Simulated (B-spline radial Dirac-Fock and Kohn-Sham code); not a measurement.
## Form factor and incoherent scattering function of Ac³⁸⁺

System: Ac³⁸⁺, configuration [Kr] 4d10 4f5.

The run's input, task.json:

```json
{"items": [{
  "Z": 89,
  "q": 38,
  "cfg": [[1, 0, 2], [2, 0, 2], [2, 1, 6], [3, 0, 2], [3, 1, 6], [3, 2, 10], [4, 0, 2], [4, 1, 6], [4, 2, 10], [4, 3, 5]],
  "A": 227,
  "rrms": 5.6697,
  "do": ["scatter"],
  "s": [0.0, 0.03, 0.04, 0.05, 0.07, 0.09, 0.11, 0.14, 0.17, 0.22, 0.28, 0.35, 0.44, 0.56, 0.71, 0.89, 1.13, 1.43, 1.81, 2.29, 2.9, 3.66, 4.63],
  "pz": [0, 0.1, 0.14, 0.21, 0.3, 0.44, 0.64, 0.92, 1.3, 1.9, 2.8, 4.1, 5.9, 8.5, 12.0, 18.0, 26.0, 37.0, 54.0, 79.0, 110.0],
  "hv_scatter": [2000, 8047.8, 10000, 17479.3, 20000, 30000, 50000, 1000000]
}]}
```

Launch: `python xray_run.py task.json out`

Level of theory: configuration-average Dirac-Fock orbitals; a radial B-spline solver. f₀ is the Fourier transform of the spherical electron density, S the Waller-Hartree incoherent function, and s = sin θ/λ.

| s (Å⁻¹) | f₀ | S |
| --- | --- | --- |
| 0 | 51.000 | 0.000 |
| 0.03 | 50.977 | 0.018 |
| 0.04 | 50.959 | 0.031 |
| 0.05 | 50.935 | 0.049 |
| 0.07 | 50.874 | 0.095 |
| 0.09 | 50.791 | 0.157 |
| 0.11 | 50.689 | 0.234 |
| 0.14 | 50.497 | 0.378 |
| 0.17 | 50.261 | 0.554 |
| 0.22 | 49.772 | 0.918 |
| 0.28 | 49.033 | 1.463 |
| 0.35 | 47.977 | 2.233 |
| 0.44 | 46.348 | 3.401 |
| 0.56 | 43.789 | 5.187 |
| 0.71 | 40.173 | 7.627 |
| 0.89 | 35.594 | 10.616 |
| 1.13 | 29.764 | 14.392 |
| 1.43 | 23.789 | 18.584 |
| 1.81 | 18.735 | 23.152 |
| 2.29 | 15.198 | 27.929 |
| 2.9 | 12.395 | 32.504 |
| 3.66 | 9.407 | 36.445 |
| 4.63 | 6.651 | 39.894 |

f₀ starts at the number of electrons, 51, and has fallen to half at s ≈ 1.34 Å⁻¹. The sum of ⟨r²⟩ over the electrons is 3.508 bohr².

Values without a named source are computed, but for edge energies of neutral atoms, which are taken from tables.
